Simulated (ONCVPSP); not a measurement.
**Configuration tests for gallium (Ga) (ONCV)**

gallium (Ga), optimised norm-conserving Vanderbilt (ONCV), made with ONCVPSP 4.0.1 (PBEsol, scalar-relativistic). Core [Ne], reference 3s2 3p6 3d10 4s2 4p1. Waves: 3s+4s: rc 0.90 bohr, ncon 3, nbas 8, qcut 14.8 1/bohr, 3 projectors, debl 2.3 Ha; 3p+4p: rc 1.20 bohr, ncon 3, nbas 7, qcut 9.2 1/bohr, 2 projectors; 3d: rc 1.35 bohr, ncon 5, nbas 10, qcut 13.3 1/bohr, 3 projectors, debl 2.1 Ha. Local part: polynomial inside 0.70 bohr (lpopt 4, dvloc0 0 Ha). Core correction: Teter function, parameters optimised by the program.

Energies are relative to the spin-unpolarised reference configuration 3s2 3p6 3d10 4s2 4p1; without spin polarisation the order of configurations can differ from experiment. Not all tests gave a result: 1 of 4 tests not solved or not reliable.

```csv
valence configuration,charge,ΔE all-electron (eV),error AE − PS (meV)
3s2 3p6 3d10 4s2 4p0,+1,5.680,-0.4
3s2 3p6 3d10 4s1 4p0,+2,26.816,-4.4
3s2 3p6 3d10 4s1 4p1,+1,13.085,-1.2
```

Cost: the ONCVPSP run behind this needed 9.7 s on one thread (processor not recorded).
